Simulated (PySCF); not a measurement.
C4H12N (SMILES CC[NH2+]CC), charge +1, singlet, at a GFN2-xTB geometry; PySCF with CCSD/STO-3G.

Starting point, a job that works:

Here is a job for PySCF.
```python
from pyscf import gto, scf, cc

mol = gto.M(
    atom='''
C     2.321186    0.481455    0.316989
C     0.967562   -0.173224    0.518473
N     0.088494    0.087516   -0.657059
C    -1.254870   -0.563664   -0.609521
C    -2.153898    0.085567    0.425684
H     2.828376    0.084914   -0.559586
H     2.950054    0.282652    1.179697
H     2.229974    1.560384    0.216394
H     1.075751   -1.253644    0.628041
H     0.482293    0.223741    1.410043
H    -0.043770    1.104245   -0.741729
H     0.590695   -0.224389   -1.497488
H    -1.706774   -0.473691   -1.599251
H    -1.112234   -1.622576   -0.388108
H    -3.144595   -0.354526    0.358700
H    -1.794377   -0.073885    1.437710
H    -2.254733    1.153358    0.245243
''',
    basis='sto-3g',
    charge=1,
    spin=0,
    verbose=4,
)

mf = scf.RHF(mol)
mf.kernel()

mycc = cc.CCSD(mf)
mycc.kernel()
print('E(CCSD) = %.10f' % mycc.e_tot)
mf.analyze()
```

It converges to -210.57010 Eh.

Edit:
```diff
     atom='''
-C     2.321186    0.481455    0.316989
-C     0.967562   -0.173224    0.518473
-N     0.088494    0.087516   -0.657059
-C    -1.254870   -0.563664   -0.609521
-C    -2.153898    0.085567    0.425684
-H     2.828376    0.084914   -0.559586
-H     2.950054    0.282652    1.179697
-H     2.229974    1.560384    0.216394
-H     1.075751   -1.253644    0.628041
-H     0.482293    0.223741    1.410043
-H    -0.043770    1.104245   -0.741729
-H     0.590695   -0.224389   -1.497488
-H    -1.706774   -0.473691   -1.599251
-H    -1.112234   -1.622576   -0.388108
-H    -3.144595   -0.354526    0.358700
-H    -1.794377   -0.073885    1.437710
-H    -2.254733    1.153358    0.245243
+C     2.32118577    0.48145458    0.31698878
+C     0.96756250   -0.17322352    0.51847328
+N     0.08849413    0.08751644   -0.65705893
+C    -1.25486981   -0.56366406   -0.60952128
+C    -2.15389824    0.08556691    0.42568360
+H     2.82837580    0.08491368   -0.55958623
+H     2.95005381    0.28265233    1.17969692
+H     2,22997426    1.56038370    0.21639354
+H     1.07575142   -1.25364395    0.62804078
+H     0.48229329    0.22374059    1.41004296
+H    -0.04377017    1.10424493   -0.74172856
+H     0.59069458   -0.22438923   -1.49748750
+H    -1.70677435   -0.47369107   -1.59925128
+H    -1.11223351   -1.62257605   -0.38810757
+H    -3.14459500   -0.35452648    0.35870007
+H    -1.79437736   -0.07388486    1.43770990
+H    -2.25473300    1.15335782    0.24524340
 ''',
```

Q: Predict the outcome of the edited job.

A: A coordinate of atom 8 has a decimal comma. The run doesn't converge: `CCSD not converged`.

Edit:
```diff
     charge=1,
-    spin=0,
+    spin=1,
 )
```

Q: Predict the outcome of the edited job.

A: spin was given the multiplicity 2S+1, but PySCF reads 2S. The program stops before any SCF cycle: `RuntimeError: Electron number 42 and spin 1 are not consistent`.

Edit:
```diff
     spin=0,
+    max_memory=4,
 )
```

Q: What does the program do after this edit?

A: max_memory was typed in GB, but PySCF reads MB. The program accepts it and gives the same energy as the correct input, -210.57010 Eh, so here the slip does no harm.

Edit:
```diff
-mycc = cc.CCSD(mf)
+mycc = cc.CCSD(mf, frozen=10)
 mycc.kernel()
```

Q: Predict the outcome of the edited job.

A: frozen was given the number of core electrons, but PySCF counts orbitals, so 10 orbitals are frozen, valence ones among them. The run ends without an error, but with the wrong result: -210.41994 Eh against -210.57010 Eh for the correct input (94.2 kcal/mol).
